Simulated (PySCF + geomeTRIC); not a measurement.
Species: [Ir(Cl)4]- (charge -1, multiplicity 1).

Give a relaxed geometry from TPSS-D3(BJ)/def2-SVP run with PySCF + geomeTRIC.

This is not unique; one that fits is the end point of this relaxation (other conformers can exist).
Z-matrix (Å, degrees):
```
Ir
Cl 1 2.2608
Cl 1 2.2609 2 119.12
Cl 1 2.3650 2 93.05 3 95.14
Cl 1 2.3651 2 93.14 4 169.28
```
